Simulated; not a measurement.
Reactions of CH₄S₂Sn, SMILES `C[S][Sn][SH]`.

Program: an electronic-structure code. Geometries: PBE0-D4/def2-TZVP. ΔE: electronic, gas phase. CCSD(T)/CBS is the MP2 limit (def2-TZVPP, def2-QZVPP) plus CCSD(T) − MP2 in def2-TZVPP, frozen cores. This one scheme is used for every species. Functionals use def2-TZVPP. Triplets are unrestricted, without spin–orbit coupling. Elements past krypton have def2 core potentials. For Cd, Li, Sn outer-core shells are correlated without core-valence functions, which leaves a few kJ/mol of doubt a bond. Each species was taken in one conformer, which may not be the lowest.

```
                                                         reaction  HF/CBS(def2) (kJ/mol)  PBE-D4 (kJ/mol)  ωB97X-V (kJ/mol)  r2SCAN-D4 (kJ/mol)  CCSD(T)/CBS(def2) (kJ/mol)
              `C[S][Sn][SH]` → `[CH2]` (triplet) + `[SH][Sn][SH]`                    267              432               432                 401                         424
                    `C[S][Sn][SH]` + CH₃SH → `C[S][Sn][S]C` + H₂S                     35               20                25                  23                          21
                    `C[S][Sn][SH]` + H₂O → `[OH][Sn][SH]` + CH₃SH                     26               45                31                  42                          45
     `C[S][Sn][SH]` + `COC(C)(O)F` → `C[O][Sn][S]C` + `CC(O)(F)S`                     98               76                81                  84                          79
          `C[S][Sn][SH]` + `[Li][F]` → `C[S][Sn][F]` + `[Li][SH]`                     23               51                38                  41                          46
                     `C[S][Sn][SH]` + H–F → `[F][Sn][SH]` + CH₃SH                    -25                1               -15                  -5                           5
             `C[S][Sn][SH]` + `N=CO` → `C/N=C/O` + `[SH][Sn][SH]`                      0               12                 9                  12                          14
                   `C[S][Sn][SH]` + NH₃ → `[NH2][Sn][SH]` + CH₃SH                     48               70                55                  65                          64
`C[S][Sn][SH]` + `[OH][Cd][OH]` → `[OH][Sn][SH]` + `C[S][Cd][OH]`                    -50              -30               -41                 -34                         -35
```

Largest T1 diagnostic: 0.017, for `[OH][Cd][OH]`.

Wall-clock times of runs on species here (2 to 13 atoms): PBE0-D4/def2-TZVPP single point (22 runs), 0.15 to 8.5 s each on 2 to 4 threads, plus one NVIDIA H100 GPU for 2 of the runs; wB97X-V/def2-TZVPP single point (22 runs), 0.4 to 16 s each on 2 to 4 threads, plus one NVIDIA H100 GPU for 2 of the runs; CCSD(T)/def2-QZVPP single point (12 runs), 0.75 s to 9.2 min each on 2 to 4 threads, plus one NVIDIA H100 GPU for 2 of the runs; PBE0-D4/def2-TZVP relaxation (22 runs), 0.6 to 37 s each on 2 to 4 threads, plus one NVIDIA H100 GPU for 4 of the runs. They ran on various AMD EPYC, Arm Neoverse and Intel Xeon processors (where recorded). Some hosts and some GPUs were shared, so the times are rough. The program was a development build.
